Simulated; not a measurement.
All-electron atom: neutral moscovium in [Rn] 5f14 6d10 7s2 7p3 (a chosen configuration; the ground configuration is not known).

All-electron calculation, scalar-relativistic Kohn-Sham, LDA (Slater exchange, Perdew-Wang correlation), spin-polarised, spherical densities, point nucleus; open shells are filled with parallel spins first (spin-orbit coupling, left out, can overturn this in heavy ions); hard spherical wall at 4 bohr. Program: a radial shooting solver on a logarithmic mesh with Libxc functionals.

Energy parts (hartree):
total: -50631.8606
kinetic: 70660.9101
electron-nucleus: -138394.5176
Hartree: 17799.8606
exchange-correlation: -698.1137

Orbitals (lengths in bohr, moments of r in powers of bohr; <r^-3> diverges for s and p1/2):
orbital  occ.  eigenvalue (hartree)  <r^-3>       <r>      <r^4>
1s up       1             -7681.687       -  0.009183  5.039e-08
1s down     1             -7681.685       -  0.009183  5.039e-08
2s up       1             -1586.869       -   0.03873  6.013e-06
2s down     1             -1586.868       -   0.03873  6.013e-06
2p up       3             -1153.655  132800   0.04014  8.060e-06
2p down     3             -1153.654  132800   0.04014  8.060e-06
3s up       1             -427.6431       -    0.1018  0.0002175
3s down     1             -427.6420       -    0.1018  0.0002175
3p up       3             -312.8786   35400    0.1132  0.0003490
3p down     3             -312.8775   35400    0.1132  0.0003490
3d up       5             -249.9045    2961    0.1048  0.0002849
3d down     5             -249.9036    2961    0.1048  0.0002849
4s up       1             -123.7693       -    0.2173   0.004057
4s down     1             -123.7679       -    0.2173   0.004057
4p up       3             -86.82464   10400    0.2481   0.007040
4p down     3             -86.82318   10400    0.2481   0.007040
4d up       5             -62.91429   823.1    0.2564   0.008586
4d down     5             -62.91279   823.1    0.2564   0.008585
4f up       7             -41.20755   193.3    0.2426   0.007659
4f down     7             -41.20612   193.3    0.2426   0.007659
5s up       1             -32.98382       -    0.4264    0.05726
5s down     1             -32.98134       -    0.4264    0.05726
5p up       3             -20.60424    3048    0.5006     0.1107
5p down     3             -20.60166    3048    0.5005     0.1107
5d up       5             -11.79673   214.9    0.5627     0.1866
5d down     5             -11.79355   214.9    0.5627     0.1866
5f up       7              -3.81020   38.15    0.6567     0.4049
5f down     7              -3.80604   38.17    0.6565     0.4042
6s up       1              -6.31705       -    0.8559     0.9237
6s down     1              -6.31070       -    0.8558     0.9231
6p up       3              -2.87630   654.4     1.080      2.447
6p down     3              -2.86878   655.5     1.078      2.423
6d up       5              -0.54351   28.87     1.485      9.652
6d down     5              -0.52106   29.64     1.467      9.143
6f up       0               0.82156   1.559     2.342      43.44
6f down     0               0.88597   1.668     2.322      42.52
7s up       1              -0.47476       -     1.973      24.28
7s down     1              -0.42376       -     1.953      23.49
7p up       3               0.18211   109.7     2.367      44.68
7p down     0               0.25173   111.8     2.359      44.30
7d up       0               0.89035   13.11     2.506      59.96
7d down     0               0.95546   12.64     2.518      60.42

The highest occupied level is 7p up at 4.955 eV. Summed over all electrons, <r^2> = 75.91 bohr^2, which gives a Langevin (diamagnetic) susceptibility term of -60.1 x 10^-6 cm^3/mol. The density falls to 0.001 e/bohr^3 at r = 3.71 bohr.

The calculation behind this took 0.38 s on one thread (processor not recorded).
